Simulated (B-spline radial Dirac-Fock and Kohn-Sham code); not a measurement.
X-ray scattering factor of Eu⁵⁸⁺

System: Eu⁵⁸⁺, configuration [He] 2s2 2p1.

Calculated with a radial atomic solver, using Dirac-Fock densities. f₀ is the Fourier transform of the spherical electron density, S the Waller-Hartree incoherent function, and s = sin θ/λ. The electron scattering factor follows from the Mott-Bethe formula f_e = 0.023934 Å⁻¹·(Z − f₀)/s².

| s (Å⁻¹) | f₀ | S | f_e (Å) |
| --- | --- | --- | --- |
| 0 | 5.000 | 0.000 | – |
| 0.08 | 4.999 | 0.002 | 216.907 |
| 0.1 | 4.998 | 0.003 | 138.822 |
| 0.12 | 4.997 | 0.005 | 96.406 |
| 0.15 | 4.995 | 0.008 | 61.702 |
| 0.18 | 4.993 | 0.011 | 42.850 |
| 0.23 | 4.989 | 0.018 | 26.246 |
| 0.28 | 4.984 | 0.027 | 17.711 |
| 0.34 | 4.976 | 0.040 | 12.013 |
| 0.41 | 4.965 | 0.058 | 8.263 |
| 0.51 | 4.946 | 0.089 | 5.342 |
| 0.62 | 4.921 | 0.131 | 3.616 |
| 0.76 | 4.882 | 0.194 | 2.408 |
| 0.93 | 4.825 | 0.286 | 1.610 |
| 1.14 | 4.741 | 0.420 | 1.073 |
| 1.39 | 4.623 | 0.603 | 0.723 |
| 1.71 | 4.447 | 0.864 | 0.479 |
| 2.09 | 4.211 | 1.197 | 0.322 |
| 2.56 | 3.892 | 1.611 | 0.216 |
| 3.13 | 3.493 | 2.075 | 0.145 |
| 3.83 | 3.024 | 2.547 | 0.098 |
| 4.69 | 2.527 | 2.968 | 0.066 |
| 5.74 | 2.069 | 3.303 | 0.044 |

f₀ starts at the number of electrons, 5, and has fallen to half at s ≈ 4.75 Å⁻¹. The sum of ⟨r²⟩ over the electrons is 0.02822 bohr². For an ion f_e diverges as s goes to zero, because of the net charge.
